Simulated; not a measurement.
All-electron atom: Am+ in [Rn] 5f6 6d1.5 7s0.5 (fractional occupations, a model configuration). Method: Dirac Kohn-Sham, PBEsol, spin-unpolarised, spherical densities, point nucleus; open shells fill j = l - 1/2 first; computed with a radial shooting solver on a logarithmic mesh with Libxc functionals.

Spin-orbit splittings of the eigenvalues, e(l+1/2) - e(l-1/2), with zeta = 2 splitting/(2l+1) and mean radii in bohr:

shell  occ.  splitting (eV)  zeta (eV)  <r> j=l-1/2  <r> j=l+1/2
2p        6            4497       2998      0.04333      0.05398
3p        6            1045      696.6       0.1314       0.1505
3d       10           207.9      83.17       0.1295       0.1351
4p        6           277.0      184.6       0.3015       0.3389
4d       10           50.34      20.14       0.3342       0.3452
4f       14           13.48      3.852       0.3314       0.3367
5p        6           68.29      45.53       0.6491       0.7288
5d       10           10.18      4.071       0.8079       0.8358
5f        6           1.229     0.3512        1.273        1.317
6p        6           11.01      7.340        1.540        1.792
6d      1.5          0.6389     0.2556        2.818        2.984

Run time: the run behind this took 0.33 s on one thread of Arm Neoverse N1. The host was shared with other jobs, which can slow a run.
